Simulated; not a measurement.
An input meant for Sn(eta1-allyl)H3 (C3H8Sn) (charge 0, triplet).

```yaml
crystal:
  periodic: [false, false, false]
  atoms:
    - {symbol: Sn, position_ang: [-0.087190, -0.721224, -1.783016]}
    - {symbol: C, position_ang: [-0.110252, -0.791365, 0.417205]}
    - {symbol: C, position_ang: [0.517348, 0.432752, 0.989776]}
    - {symbol: C, position_ang: [-0.139605, 1.469680, 1.547769]}
    - {symbol: H, position_ang: [0.437754, -1.715590, 0.693190]}
    - {symbol: H, position_ang: [-1.171232, -0.904031, 0.718792]}
    - {symbol: H, position_ang: [1.620363, 0.487217, 0.917447]}
    - {symbol: H, position_ang: [-1.238777, 1.471356, 1.644798]}
    - {symbol: H, position_ang: [0.398261, 2.351416, 1.928620]}
    - {symbol: H, position_ang: [1.528685, -0.410779, -2.320216]}
    - {symbol: H, position_ang: [-1.124153, 0.558838, -2.308852]}
    - {symbol: H, position_ang: [-0.631214, -2.228260, -2.445514]}
basis:
  gaussian: {orbitals: STO-3G}
magnetization: {spin_polarized: true, initial_magnetization: 2}
hamiltonian: {xc: {name: HF}}
correlation: {method: mp2, frozen_orbitals: {Sn: 0}}
scf: {lower_state_search: off}
```

```sh
$ dft run in.yaml --threads 4 --pin off --events-out ev --progress --plain --max-ram 3916MiB
```

Output, abridged:

```
Functional definition: HF
Error: "frozen_orbitals" has no count for C
```

Q: Something in this input is off. What?

A: Frozen orbitals are typed for one element alone, and the program wants a count for each (the count typed has to fit that element's core, too). The program refused the input.

The run behind this (12 atoms in its input) lasted 0.05 s of wall time on 4 threads of Arm Neoverse V1. The host was shared, so the time is rough. The program was a development build.
